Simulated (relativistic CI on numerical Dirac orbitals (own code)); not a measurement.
## Line list: Electric-dipole lines, Rf22+

These numbers are calculated, not measured: Dirac-Coulomb-Breit CI, separate exchange-only KLI orbitals for each configuration, a model potential for QED, unscaled Slater integrals (own radial code, finite nucleus).

Configurations in the expansion (outside the closed core [Xe] 4f14): 5d10.5f2.6s2, 5d10.5f3.6s, 5d10.5f2.6s.6p, 5d10.5f.6s2.6p, 5d10.5f2.6s.6d, 5d10.5f.6s.6p2, 5d10.5f.6s2.5g, 5d9.5f3.6s2, 5d10.5f3.6d, 5d10.5f.6s2.6d, 5d10.5f2.6s.6f, 5d10.6s2.6p.6d, 5d10.5f3.5g, 5d10.6s2.5g.6p, 5d10.5f2.6p.6d, 5d10.5f.6s2.7s, 5d10.5f2.5g.6p, 5d10.5f.6s2.6f, 5d10.5f.6s.6p.6f, 5d10.5f.6s.6d2, 5d9.5f2.6s2.6p, 5d10.6s2.6p2, 5d10.6s.6p3, 5d10.6s.6p2.6d, 5d10.6s2.6d2, 5d10.6s.6p.6d2, 5d10.6s.6d3, 5d10.6s2.5g2, 5d10.6s.5g2.6p, 5d10.6s.5g2.6d, 5d10.5f.6s.6p.6d, 5d10.5f.6p2.6d, 5d10.5f.6p.6d2, 5d10.6s.5g.6p.6d, 5d10.5f.6s.5g.6p, 5d10.5f.5g.6p2, 5d10.6s.5g.6p2, 5d10.5f.5g.6p.6d, 5d10.6s2.6f2, 5d10.6s.6p.6f2, 5d10.6s.6d.6f2, 5d10.6s2.6p.6f, 5d10.6s.6p2.6f, 5d10.6s.6p.6d.6f, 5d10.6s2.5g.6d, 5d10.6s.5g.6d2. Double excitations out of closed p, d and f shells are left out; levels of such configurations are missing from the list, as are those of other unlisted configurations, and high levels can miss mixing partners. Some configurations lack a partner that the ground configuration has and come out too high, among them 5d10.5f2.6s.6f, 5d9.5f2.6s2.6p.

```csv
λ vac (Å),Lower,Upper,A (s⁻¹),gf,Branching (%)
94.792,5d10.5f2.6s2 3H_6 [7],5d10.5f.6s2.6d 1H°_5 [299],1.99e+11,2.94e+00,60.4
96.050,5d10.5f2.6s2 3H_4 [1],5d10.5f.6s2.6d 3G°_3 [287],2.36e+11,2.28e+00,41.6
145.50,5d10.5f2.6s2 1I_6 [13],5d10.5f2.6s.6p 1H°_5 [246],1.57e+11,5.48e+00,93.2
146.20,5d10.5f2.6s2 3H_6 [7],5d10.5f2.6s.6p 3G°_5 [231],1.39e+11,4.88e+00,86.4
147.00,5d10.5f2.6s2 3F_3 [5],5d10.5f2.6s.6p 3F°_3 [218],1.32e+11,3.00e+00,92.8
147.15,5d10.5f2.6s2 1I_6 [13],5d10.5f2.6s.6p 1K°_7 [244],1.78e+11,8.67e+00,99.6
147.16,5d10.5f2.6s2 3F_4 [11],5d10.5f2.6s.6p 3F°_4 [243],1.41e+11,4.11e+00,98.9
147.24,5d10.5f2.6s2 3F_3 [5],5d10.5f2.6s.6p 3G°_4 [217],1.09e+11,3.20e+00,74.6
147.28,5d10.5f2.6s2 3F_2 [2],5d10.5f2.6s.6p 3F°_2 [193],1.32e+11,2.14e+00,98.4
147.45,5d10.5f2.6s2 3H_6 [7],5d10.5f2.6s.6p 3I°_7 [229],1.78e+11,8.69e+00,99.7
147.54,5d10.5f2.6s2 3H_5 [3],5d10.5f2.6s.6p 3H°_5 [209],5.59e+10,2.01e+00,55.9
147.71,5d10.5f2.6s2 3H_5 [3],5d10.5f2.6s.6p 3I°_6 [208],9.06e+10,3.85e+00,85.7
147.74,5d10.5f2.6s2 3H_4 [1],5d10.5f2.6s.6p 3I°_5 [182],1.62e+11,5.82e+00,99.5
148.11,5d10.5f2.6s2 1G_4 [4],5d10.5f2.6s.6p 3G°_5 [214],1.15e+11,4.16e+00,96.8
148.12,5d10.5f2.6s2 1G_4 [4],5d10.5f2.6s.6p 1G°_4 [212],1.16e+11,3.43e+00,95.0
148.34,5d10.5f2.6s2 3F_4 [11],5d10.5f2.6s.6p 3G°_5 [238],1.60e+11,5.79e+00,92.2
148.76,5d10.5f2.6s2 3H_6 [7],5d10.5f2.6s.6p 3H°_6 [223],1.33e+11,5.73e+00,96.0
149.17,5d10.5f2.6s2 3H_5 [3],5d10.5f2.6s.6p 3G°_5 [202],6.10e+10,2.24e+00,93.8
150.06,5d10.5f2.6s2 3H_4 [1],5d10.5f2.6s.6p 3H°_4 [174],7.00e+10,2.13e+00,93.1
150.34,5d10.5f2.6s2 1I_6 [13],5d10.5f2.6s.6p 3H°_6 [237],1.62e+11,7.13e+00,97.4
```

Terms are leading LS components. Brackets give the number of a level in order of energy, since labels repeat. The list gives strong lines, with weight on those to low levels, without lines whose two gauges differ by over a factor of 2.5, among the lowest 400 of 9965 levels, so that lines to higher ones, which can be the strongest, are missing. Levels whose partners in the same complex of configurations lie outside the list can be far off, and so can their lines. Rates are taken at the computed energies, electric ones in the length gauge.

At this charge transitions that keep the count of f electrons are usually good to a few per cent. Terms inside the open d or f shell come out 10 to 20 % too wide with unscaled integrals. Levels that differ in their count of f electrons can be misplaced by several ten thousand cm⁻¹, since the correlation energy of f electrons is missing or only estimated; rates across such gaps can be off by orders of magnitude.

LS names give the leading component of a level, which can be under half, so a name can repeat, a term be missing and a line seem to break the LS rules.

Cost: the run behind this took 16 s on one thread of Arm Neoverse V2. The host was shared with other jobs.
